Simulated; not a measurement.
The numbers below are computed, except where a source is named.
Task: Coulomb parameter of the 4f shell of the neodymium ion Nd3+ in the model configuration [Xe] 4f1.5 6s1.5, as a second difference U = [E(n + 0.5) + E(n - 0.5) - 2 E(n)] / (0.5)^2 with all orbitals relaxed. "Bare": the charge of the atom changes with n. "Screened": the 6s shell takes up the change at fixed total charge, which measures U(4f,4f) + U(6s,6s) - 2 U(4f,6s). Level of theory: scalar-relativistic Kohn-Sham, BLYP, spin-unpolarised, spherical densities, finite nucleus; Fermi nuclear charge, rms radius 4.9123 fm (a radial shooting solver on a logarithmic mesh with Libxc functionals). Estimate both.

Result: U(bare) = 19.916 eV, U(screened by 6s) = 9.005 eV, against the Slater integral F0(4f,4f) = 28.503 eV with frozen orbitals.

Cost: 5 timed runs behind this took 0.09 to 0.1 s of wall time each (median 0.1 s), on one thread (processor not recorded).
